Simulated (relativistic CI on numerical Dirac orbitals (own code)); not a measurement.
Radial Dirac CI calculation of Mt3+.

Command:

```sh
python run_levels.py task.json out
```

Input:

```
atom Mt  Z=109  charge=3  electrons=106
nucleus A=277  rms_radius_fm=6.0196
hamiltonian dirac-coulomb  breit=on  qed=on  c_scale=1
orbitals kli  potential=per-configuration
slater_scale 1
correlation none
mixing on
grid step=0.08 r_max=98.4
scf mixing=0.4 start=green max_iterations=61 tolerance=2e-08 node_fill=0.05
configurations
  [Rn] 5f14 6d5 7s
  [Rn] 5f14 6d6
  [Rn] 5f14 6d4 7s2
  [Rn] 5f14 6d5 7p
  [Rn] 5f14 6d5 8s
end
```

Output:

```
SCF 1: [Rn] 5f14 6d5 7s
 iter      energy (Ha)   residual   last orbital (Ha)
    1    -43836.736224   3.53e+00     -2.49789
    2    -43914.803069   1.53e+00     -1.64337
    3    -43922.472289   5.03e-01     -1.41064
    4    -43923.198505   3.20e-01     -1.44741
    5    -43923.508337   1.01e-01     -1.44075
    6    -43923.515330   2.32e-02     -1.41981
    7    -43923.516255   9.70e-03     -1.46972
    8    -43923.517893   4.94e-03     -1.46737
    9    -43923.519218   9.49e-04     -1.46926
   10    -43923.518816   1.27e-04     -1.47151
   11    -43923.518855   1.27e-04     -1.47165
   12    -43923.518865   2.62e-05     -1.47142
   13    -43923.518865   5.28e-06     -1.47137
   14    -43923.518865   3.34e-08     -1.47136
   15    -43923.518865   8.66e-09     -1.47136
SCF 2: [Rn] 5f14 6d6
 iter      energy (Ha)   residual   last orbital (Ha)
    1    -43835.356617   3.55e+00     -3.40663
    2    -43914.820343   1.53e+00     -1.82793
    3    -43922.488312   5.06e-01     -1.43353
    4    -43923.456938   1.92e-01     -1.45606
    5    -43923.549486   3.52e-02     -1.40760
    6    -43923.547280   1.92e-02     -1.39668
    7    -43923.551572   4.98e-03     -1.40103
    8    -43923.553034   1.34e-03     -1.40344
    9    -43923.552847   2.75e-04     -1.40295
   10    -43923.552792   1.09e-05     -1.40282
   11    -43923.552794   6.08e-07     -1.40283
   12    -43923.552794   2.95e-08     -1.40283
   13    -43923.552794   9.86e-10     -1.40283
      ... 26 steps not shown
SCF 5: [Rn] 5f14 6d5 8s
 iter      energy (Ha)   residual   last orbital (Ha)
    1    -43837.203976   3.52e+00     -0.90252
    2    -43914.060550   1.53e+00     -0.71856
    3    -43921.755261   5.02e-01     -0.66061
    4    -43922.712636   1.73e-01     -0.65604
    5    -43922.782807   2.61e-02     -0.64997
    6    -43922.782950   1.32e-02     -0.64807
    7    -43922.786069   2.62e-03     -0.64841
    8    -43922.786791   3.17e-04     -0.64852
    9    -43922.786778   5.98e-05     -0.64850
   10    -43922.786768   1.15e-05     -0.64850
   11    -43922.786766   4.54e-07     -0.64850
   12    -43922.786766   4.40e-08     -0.64850
   13    -43922.786766   1.58e-09     -0.64850
orbital energies (Ha): 5f5/2 -3.3124  5f7/2 -3.1345  6s -5.4726  6p1/2 -4.2214  6p3/2 -2.9761  6d3/2 -1.5696  6d5/2 -1.4679  7s -1.4714
configuration averages (Ha): Dirac-Coulomb, Breit, QED
  6d5 7s                      -43923.518865   71.482717   51.388794
  6d6                         -43923.552794   71.481269   51.386177
  6d4 7s2                     -43923.436912   71.484222   51.391522
  6d5 7p                      -43923.103292   71.482477   51.386812
  6d5 8s                      -43922.786766   71.481502   51.387077
levels: no., configuration, term, J, E (cm-1), weight
   1 6d5 7s                 7S   3                0.0  0.75
   2 6d4 7s2                3P   0            12441.3  0.19
   3 6d6                    5D   4            12864.4  0.59
   4 6d6                    5D   2            13052.5  0.20
   5 6d6                    5D   3            17063.2  0.28
   6 6d6                    5D   1            18376.8  0.33
   7 6d5 7s                 5G   2            23254.9  0.24
   8 6d6                    5D   3            23989.7  0.24
   9 6d5 7s                 5D   4            25679.4  0.16
  10 6d5 7s                 5D   2            27809.2  0.24
  11 6d6                    1S   0            30249.0  0.24
  12 6d5 7s                 3D   1            31013.9  0.34
  13 6d5 7s                 5G   5            31704.8  0.45
  14 6d5 7s                 5G   2            31734.2  0.31
lowest total energy -43800.943539 Ha
warning: orbitals of one symmetry overlap by 1.1e-05
end: converged
```

Against the reference input this run has: grid step 0.08. The reference run ends at -43800.967087 Ha with Breit and QED terms. The iteration limit was 61 against 150. This setting is bad on purpose; its numbers may not be properties of the ion.

With so few configurations and no correlation, terms lie too far apart (by 10 to 50 % or more near neutrality), their order can be wrong, and levels of other configurations are missing.
